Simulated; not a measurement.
`CBC` + CH₃NH₂ → `CBNC` + CH₄  (ligand exchange at a B–C bond)

Calculated with an electronic-structure code (gas phase, PBE0-D4/def2-TZVP geometries, no zero-point term in ΔE). CCSD(T)/CBS is the MP2 limit (def2-TZVPP, def2-QZVPP) plus CCSD(T) − MP2 in def2-TZVPP, frozen cores. This one scheme is used for every species. Functionals use def2-TZVPP. Each species was taken in one conformer, which may not be the lowest.

`CBC`:

```xyz
10

C     0.464    1.289   -0.181
B    -0.352    0.113    0.434
C    -0.256   -1.356   -0.072
H     1.291    1.474    0.523
H    -0.088    2.231   -0.223
H     0.916    1.079   -1.153
H    -1.098    0.354    1.349
H    -0.331   -2.102    0.723
H     0.608   -1.572   -0.705
H    -1.153   -1.510   -0.695
```

CH₃NH₂:

```xyz
7

C    -0.394    0.386   -0.137
N     0.820   -0.354    0.163
H    -1.328   -0.189   -0.059
H    -0.332    0.786   -1.151
H    -0.472    1.242    0.538
H     0.917   -1.146   -0.459
H     0.788   -0.725    1.104
```

`CBNC`:

```xyz
12

C    -1.780    0.522   -0.741
B    -0.231    0.422   -0.511
N     0.314   -0.387    0.477
C     1.713   -0.563    0.785
H    -2.376   -0.093   -0.060
H    -2.035    0.230   -1.766
H    -2.117    1.559   -0.639
H     0.542    1.049   -1.189
H    -0.306   -0.927    1.064
H     2.304    0.052    0.107
H     1.943   -0.260    1.811
H     2.027   -1.605    0.662
```

CH₄:

```xyz
5

C     0.000    0.000    0.000
H    -0.173   -0.167    1.063
H    -0.597   -0.703   -0.580
H     1.056   -0.148   -0.224
H    -0.286    1.019   -0.258
```

CCSD(T)/CBS gives -151.4 kJ/mol.

Task: Another level gave -148.8 kJ/mol. Which?
A. HF/def2-TZVPP
B. ωB97X-V/def2-TZVPP
C. CCSD(T)/def2-TZVPP
D. LDA (SPW92)/def2-TZVPP

Result: B. ωB97X-V -148.8, CCSD(T)/def2-TZVPP -153.5, LDA (SPW92) -161.6, HF/def2-TZVPP -144.3 kJ/mol.

Largest T1 diagnostic among the species: 0.011.

At CCSD(T), def2-SVP lies −18.4 kJ/mol from the extrapolated value and def2-TZVPP −2.1 kJ/mol. In def2-TZVPP, CCSD(T) changes the Hartree–Fock value by −9.3 kJ/mol (the triples alone add −2.5 kJ/mol) and MP2 changes it by −11.3 kJ/mol.

CCSD(T)/CBS has its own doubt, a few kJ/mol and more with outer-core shells, so smaller differences from it don't rank the levels.

Wall-clock times of runs on species here (5 to 12 atoms): CCSD(T)/def2-SVP single point (4 runs), 0.2 to 5.5 s each; PBE0-D4/def2-TZVPP single point (4 runs), 0.25 to 3.4 s each; wB97X-V/def2-TZVPP single point (4 runs), 0.75 to 11 s each; PBE0-D4/def2-TZVP relaxation (4 runs), 0.85 to 31 s each; MP2/def2-QZVPP single point (3 runs), 4.9 to 31 s each; PBE0-D4/def2-TZVP vibrational analysis (4 runs), 1.7 s to 3.1 min each. They ran on 2 threads (processor not recorded). The program was a development build.
